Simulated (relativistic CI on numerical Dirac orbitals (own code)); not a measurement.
**Forbidden transitions in Lv³⁷⁺**

Computed by Dirac-Coulomb-Breit CI, KLI orbitals optimised for each configuration, model QED (radiative potential, 1s self-energy scaled to tabulated hydrogen-like ionisation energies up to Z = 110 and extrapolated), unscaled Slater integrals (own radial code, finite nucleus).

Configurations in the expansion (outside the closed core [Kr] 4d10 4f14): 5s²5p⁶5d¹⁰5f, 5s²5p⁶5d¹⁰6s, 5s²5p⁶5d¹⁰5g, 5s²5p⁶5d⁹5f², 5s²5p⁶5d¹⁰6p, 5s²5p⁶5d⁹5f6s, 5s²5p⁶5d⁹5f5g, 5s²5p⁶5d¹⁰6d, 5s²5p⁵5d¹⁰5f², 5s²5p⁶5d⁹5f6p, 5s²5p⁶5d¹⁰6f, 5s²5p⁶5d¹⁰7s, 5s²5p⁵5d¹⁰5f5g, 5s²5p⁶5d¹⁰7p, 5s5p⁶5d¹⁰5f², 5s²5p⁶5d¹⁰6g, 5s²5p⁶5d¹⁰7d, 5s²5p⁵5d¹⁰5f6s, 5s²5p⁶5d¹⁰8s. Double excitations out of closed p, d and f shells are left out; levels of such configurations are missing from the list, as are those of other unlisted configurations, and high levels can miss mixing partners.

```tsv
λ vac (Å)	Lower	Upper	Type	A (s⁻¹)	log gf
46.765	5s²5p⁶5d¹⁰5f ²F°5/2 [1]	5s²5p⁶5d⁹5f6s ²G°7/2 [81]	E2	7.73e+07	-3.69
46.856	5s²5p⁶5d¹⁰5f ²F°5/2 [1]	5s²5p⁶5d⁹5f6s ²F°5/2 [80]	E2	7.51e+07	-3.83
46.935	5s²5p⁶5d¹⁰5f ²F°5/2 [1]	5s²5p⁶5d⁹5f6s ⁴G°9/2 [79]	E2	2.40e+07	-4.10
47.159	5s²5p⁶5d¹⁰5f ²F°5/2 [1]	5s²5p⁶5d⁹5f6s ⁴F°7/2 [77]	E2	5.70e+05	-5.82
47.317	5s²5p⁶5d¹⁰5f ²F°5/2 [1]	5s²5p⁶5d⁹5f6s ²D°3/2 [76]	E2	6.74e+07	-4.04
47.485	5s²5p⁶5d¹⁰5f ²F°5/2 [1]	5s²5p⁶5d⁹5f6s ²H°9/2 [75]	E2	5.48e+07	-3.73
47.563	5s²5p⁶5d¹⁰5f ²F°5/2 [1]	5s²5p⁶5d⁹5f6s ⁴D°5/2 [74]	E2	2.77e+06	-5.25
47.953	5s²5p⁶5d¹⁰5f ²F°5/2 [1]	5s²5p⁶5d⁹5f6s ²P°1/2 [68]	E2	7.08e+07	-4.31
48.855	5s²5p⁶5d¹⁰5f ²F°5/2 [1]	5s²5p⁶5d⁹5f6s ⁴P°1/2 [64]	E2	8.35e+06	-5.22
49.384	5s²5p⁶5d¹⁰5f ²F°7/2 [2]	5s²5p⁶5d⁹5f6s ⁴F°7/2 [77]	E2	6.71e+04	-6.71
49.865	5s²5p⁶5d¹⁰5f ²F°7/2 [2]	5s²5p⁶5d⁹5f6s ²H°11/2 [73]	E2	2.26e+05	-5.99
51.414	5s²5p⁶5d¹⁰5f ²F°5/2 [1]	5s²5p⁶5d⁹5f² ²H11/2 [45]	E3	1.49e+03	-8.15
51.666	5s²5p⁶5d¹⁰5f ²F°7/2 [2]	5s²5p⁶5d⁹5f² ²I13/2 [60]	E3	1.22e+03	-8.17
52.729	5s²5p⁶5d¹⁰5f ²F°7/2 [2]	5s²5p⁶5d⁹5f² ²H11/2 [56]	M2	6.92e+04	-6.46
52.897	5s²5p⁶5d¹⁰5f ²F°5/2 [1]	5s²5p⁶5d⁹5f² ⁴D1/2 [33]	M2	1.77e+05	-6.83
53.284	5s²5p⁶5d¹⁰5f ²F°7/2 [2]	5s²5p⁶5d⁹5f² ²H11/2 [52]	M2	5.55e+04	-6.55
54.071	5s²5p⁶5d¹⁰5f ²F°7/2 [2]	5s²5p⁶5d⁹5f² ²H11/2 [45]	M2	8.89e+03	-7.33
55.128	5s²5p⁶5d¹⁰5f ²F°7/2 [2]	5s²5p⁶5d⁹5f² ⁴H11/2 [36]	M2	2.02e+03	-7.96
56.652	5s²5p⁶5d¹⁰5f ²F°7/2 [2]	5s²5p⁶5d⁹5f² ⁴H11/2 [22]	M2	1.42e+03	-8.09
270.29	5s²5p⁶5d⁹5f² ⁴P1/2 [15]	5s²5p⁶5d⁹5f² ²P1/2 [85]	M1	3.67e+05	-5.10
280.95	5s²5p⁶5d⁹5f² ²K13/2 [9]	5s²5p⁶5d⁹5f² ⁴K11/2 [78]	M1	5.62e+05	-4.10
296.16	5s²5p⁶5d⁹5f² ⁴I11/2 [12]	5s²5p⁶5d⁹5f² ⁴K11/2 [78]	M1	1.24e+05	-4.71
609.18	5s²5p⁶5d⁹5f² ⁴H9/2 [10]	5s²5p⁶5d⁹5f² ²H11/2 [45]	M1	2.11e+03	-5.85
685.31	5s²5p⁶5d⁹5f² ⁴I13/2 [31]	5s²5p⁶5d⁹5f² ²I13/2 [60]	M1	3.71e+03	-5.44
777.09	5s²5p⁶5d⁹5f² ⁴H9/2 [10]	5s²5p⁶5d⁹5f² ⁴H11/2 [36]	M1	2.26e+03	-5.61
787.06	5s²5p⁶5d⁹5f² ⁴F9/2 [18]	5s²5p⁶5d⁹5f² ²H11/2 [52]	M1	4.06e+03	-5.34
822.59	5s²5p⁶5d⁹5f² ⁴H11/2 [36]	5s²5p⁶5d⁹5f² ²I13/2 [60]	M1	1.38e+04	-4.71
836.80	5s²5p⁶5d⁹5f² ⁴H13/2 [24]	5s²5p⁶5d⁹5f² ²K15/2 [54]	M1	3.17e+03	-5.27
885.96	5s²5p⁶5d⁹5f² ²K13/2 [9]	5s²5p⁶5d⁹5f² ²H11/2 [32]	M1	2.51e+03	-5.45
896.25	5s²5p⁶5d⁹5f² ⁴H11/2 [22]	5s²5p⁶5d⁹5f² ²H11/2 [52]	M1	6.44e+03	-5.03
898.52	5s²5p⁶5d⁹5f² ²K13/2 [9]	5s²5p⁶5d⁹5f² ⁴I13/2 [31]	M1	5.31e+03	-5.05
932.57	5s²5p⁶5d⁹5f² ⁴H11/2 [22]	5s²5p⁶5d⁹5f² ⁴H13/2 [51]	M1	5.18e+03	-5.02
932.88	5s²5p⁶5d⁹5f² ⁴G9/2 [30]	5s²5p⁶5d⁹5f² ²H11/2 [56]	M1	1.01e+04	-4.80
944.17	5s²5p⁶5d⁹5f² ⁴H9/2 [10]	5s²5p⁶5d⁹5f² ²H11/2 [32]	M1	2.06e+03	-5.48
975.70	5s²5p⁶5d⁹5f² ⁴I13/2 [31]	5s²5p⁶5d⁹5f² ²K15/2 [54]	M1	1.06e+04	-4.62
1002.1	5s²5p⁶5d⁹5f² ⁴H13/2 [24]	5s²5p⁶5d⁹5f² ⁴H13/2 [51]	M1	6.81e+03	-4.84
1046.5	5s²5p⁶5d¹⁰5f ²F°5/2 [1]	5s²5p⁶5d¹⁰5f ²F°7/2 [2]	M1	1.00e+04	-4.88
1049.4	5s²5p⁶5d⁹5f² ²H9/2 [26]	5s²5p⁶5d⁹5f² ²H11/2 [52]	M1	6.80e+03	-4.87
1057.1	5s²5p⁶5d⁹5f² ⁴I11/2 [12]	5s²5p⁶5d⁹5f² ²H11/2 [32]	M1	6.40e+03	-4.89
1062.2	5s²5p⁶5d⁹5f² ⁴K15/2 [19]	5s²5p⁶5d⁹5f² ⁴K17/2 [46]	M1	1.27e+04	-4.41
1075.1	5s²5p⁶5d⁹5f² ⁴I11/2 [12]	5s²5p⁶5d⁹5f² ⁴I13/2 [31]	M1	1.03e+04	-4.60
1134.1	5s²5p⁶5d⁹5f² ²H9/2 [16]	5s²5p⁶5d⁹5f² ⁴H11/2 [36]	M1	1.08e+04	-4.60
1251.8	5s²5p⁶5d⁹5f² ⁴H9/2 [10]	5s²5p⁶5d⁹5f² ⁴H11/2 [22]	M1	7.25e+03	-4.69
1276.7	5s²5p⁶5d⁹5f² ²K13/2 [9]	5s²5p⁶5d⁹5f² ⁴K15/2 [19]	M1	1.07e+04	-4.38
1315.7	5s²5p⁶5d⁹5f² ⁴I11/2 [12]	5s²5p⁶5d⁹5f² ⁴H13/2 [24]	M1	3.13e+03	-4.94
```

Terms are leading LS components. Brackets give the number of a level in order of energy, since labels repeat. The list gives strong lines, with weight on those to low levels, among the lowest 400 of 812 levels, so that lines to higher ones, which can be the strongest, are missing. Levels whose partners in the same complex of configurations lie outside the list can be far off, and so can their lines. Rates are taken at the computed energies, electric ones in the length gauge.

At this charge transitions that keep the count of f electrons are usually good to a few per cent. Terms inside the open d or f shell come out 10 to 20 % too wide with unscaled integrals. Levels that differ in their count of f electrons can be misplaced by several ten thousand cm⁻¹, since the correlation energy of f electrons is missing or only estimated; rates across such gaps can be off by orders of magnitude.

LS names give the leading component of a level, which can be under half, so a name can repeat, a term be missing and a line seem to break the LS rules.

Timing: the calculation behind this took 1.4 s of wall time on one thread of AMD EPYC 9B45 (Zen 5). The host was shared with other jobs.
